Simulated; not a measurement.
Trial structure: C5H11Si (intended: SMILES C=[C][Si](C)(C)C), torsions set: C1-C2-Si3-C4 = -60 deg, C4-Si3-C5-H12 = 0 deg.

```xyz
17

C      2.1434     1.9005    -0.3399
C      1.0276     1.2709    -0.1758
Si    -0.2102    -0.0716     0.0236
C     -0.1533    -1.1625    -1.5387
C      0.2610    -1.0936     1.5650
C     -1.9878     0.6051     0.2703
H      2.2065     2.9846    -0.3699
H      3.1071     1.4068    -0.4661
H     -0.9470    -1.9036    -1.5318
H      0.7908    -1.6926    -1.6130
H     -0.2671    -0.5676    -2.4390
H      0.4832    -2.1231     1.3021
H      1.1405    -0.6829     2.0518
H     -0.5428    -1.1060     2.2953
H     -2.2359     1.3432    -0.4864
H     -2.7271    -0.1891     0.2120
H     -2.0893     1.0815     1.2408
```
Charge 0, spin multiplicity 2.

### Question
Where does a relaxation with PBE-D3(BJ)/def2-TZVP, unrestricted take it?

### Answer
After 37 energy evaluations the energy has fallen by 14.73 kJ/mol and the intended bonds are there. The end point (Cs): minimum. The set torsions now read 121, 58°.

Final geometry:
Bond lengths (Å): C1–C2 1.310, C1–H7 1.103, C1–H8 1.101, C2–Si3 1.832, Si3–C4 1.883, Si3–C5 1.883, Si3–C6 1.890, C4–H9 1.101, C4–H10 1.099, C4–H11 1.099, C5–H12 1.099, C5–H13 1.100, C5–H14 1.101, C6–H15 1.099, C6–H16 1.101, C6–H17 1.099; angles (°): C2–C1–H7 122.5, C2–C1–H8 122.9, H7–C1–H8 114.6, C1–C2–Si3 163.4, C2–Si3–C4 108.3, C2–Si3–C5 108.3, C2–Si3–C6 110.4, C4–Si3–C5 110.6, C4–Si3–C6 109.6, C5–Si3–C6 109.6, Si3–C4–H9 110.4, Si3–C4–H10 111.1, Si3–C4–H11 111.0, H9–C4–H10 108.2, H9–C4–H11 108.0, H10–C4–H11 108.0, Si3–C5–H12 111.1, Si3–C5–H13 111.0, Si3–C5–H14 110.4, H12–C5–H13 108.0, H12–C5–H14 108.2, H13–C5–H14 108.0, Si3–C6–H15 111.1, Si3–C6–H16 110.3, Si3–C6–H17 111.1, H15–C6–H16 108.1, H15–C6–H17 108.1, H16–C6–H17 108.1.

At the end point <S²> = 0.76. Bonds are judged by distance (1.2 times the sum of covalent radii, 1.32 for bridging hydrogen, 1.5 where pieces are held stiffly; atoms across a flat four-ring of two O, N, S or halogen bridges, and doubly bridged s-block atoms, are not joined).
